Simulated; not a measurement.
Q: U, 92 electrons, occupied as [Rn] 5f3 6d1 7s2. Method: Dirac Kohn-Sham, PBE, spin-unpolarised, spherical densities, point nucleus; open shells fill j = l - 1/2 first; computed with a radial shooting solver on a logarithmic mesh with Libxc functionals. Some entries of the table are withheld. Estimate them.

orbital,occ.,eigenvalue (hartree),<r> (bohr),<1/r> (bohr^-1)
1s1/2,2,-4256.846,0.01364,123.1
2s1/2,2,-794.9422,0.05649,31.09
2p1/2,2,-766.3088,0.04576,30.97
2p3/2,4,-625.5644,0.05599,22.79
3s1/2,2,-200.6327,0.1471,11.30
3p1/2,2,-187.6685,0.1382,11.19
3p3/2,4,-155.2379,0.1566,9.030
3d3/2,4,(1),(2),8.933
3d5/2,6,(3),(4),8.498
4s1/2,2,-51.10130,0.3199,4.841
4p1/2,2,-45.26958,0.3183,4.725
4p3/2,4,-36.81543,0.3548,3.983
4d3/2,4,(5),0.3517,3.802
4d5/2,6,(6),0.3626,3.649
4f5/2,6,-13.83771,0.3521,3.382
4f7/2,8,-13.43302,0.3575,3.325
5s1/2,2,-11.32873,(7),2.145
5p1/2,2,-9.07029,0.6951,2.031
5p3/2,4,-7.07357,0.7742,1.756
5d3/2,4,-3.77797,(8),1.533
5d5/2,6,-3.48225,(9),1.476
6s1/2,2,-1.73783,1.476,0.9028
6p1/2,2,-1.08860,1.654,0.7967
6p3/2,4,-0.76449,1.897,0.6804
7s1/2,2,-0.15332,4.087,0.3071
5f5/2,3,-0.12360,1.490,0.9149
5f7/2,0,-0.09350,1.550,0.8856
6d3/2,1,-0.09251,3.194,0.4089
6d5/2,0,-0.07492,3.430,0.3812

A: 
(1) 3d3/2 eigenvalue (hartree): -134.8046
(2) 3d3/2 <r> (bohr): 0.1351
(3) 3d5/2 eigenvalue (hartree): -128.2295
(4) 3d5/2 <r> (bohr): 0.1405
(5) 4d3/2 eigenvalue (hartree): -27.55628
(6) 4d5/2 eigenvalue (hartree): -26.00256
(7) 5s1/2 <r> (bohr): 0.6677
(8) 5d3/2 <r> (bohr): 0.8685
(9) 5d5/2 <r> (bohr): 0.8967

The run behind this took 0.31 s of wall time on one thread (processor not recorded).
